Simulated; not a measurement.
Question: The mean radii <r> (bohr) of the occupied orbitals of an atom or ion are listed with their occupations. Calculated with a radial shooting solver on a logarithmic mesh with Libxc functionals: Dirac Kohn-Sham, BLYP, spin-unpolarised, spherical densities, point nucleus.

| orbital | occ. | <r> |
|---|---|---|
| 1s1/2 | 2 | 0.01364 |
| 2s1/2 | 2 | 0.05648 |
| 2p1/2 | 2 | 0.04576 |
| 2p3/2 | 4 | 0.05599 |
| 3s1/2 | 2 | 0.1471 |
| 3p1/2 | 2 | 0.1382 |
| 3p3/2 | 4 | 0.1566 |
| 3d3/2 | 4 | 0.1351 |
| 3d5/2 | 6 | 0.1405 |
| 4s1/2 | 2 | 0.3199 |
| 4p1/2 | 2 | 0.3183 |
| 4p3/2 | 4 | 0.3549 |
| 4d3/2 | 4 | 0.3517 |
| 4d5/2 | 6 | 0.3626 |
| 4f5/2 | 6 | 0.3521 |
| 4f7/2 | 8 | 0.3575 |
| 5s1/2 | 2 | 0.6675 |
| 5p1/2 | 2 | 0.6948 |
| 5p3/2 | 4 | 0.7742 |
| 5d3/2 | 4 | 0.8686 |
| 5d5/2 | 6 | 0.8969 |
| 6s1/2 | 2 | 1.475 |
| 6p1/2 | 2 | 1.654 |
| 6p3/2 | 4 | 1.899 |
| 7s1/2 | 2 | 4.094 |
| 5f5/2 | 3 | 1.495 |
| 6d3/2 | 1 | 3.212 |

Name the element and its charge. Open shells, if any, fill j = l - 1/2 first.

Answer: Z = 92, uranium, charge 0: U in [Rn] 5f3 6d1 7s2. The 1s radius gives Z: for a bare nucleus <r> = (2 gamma + 1)/(2Z) with gamma = sqrt(1 - (Z/c)^2), 0.01349 bohr for Z = 92, and screening makes it slightly larger (0.01364 here). The occupations add up to 92, and the charge is Z minus that.

Time and hardware: the run behind this took 0.23 s (wall time) on one thread (processor not recorded).
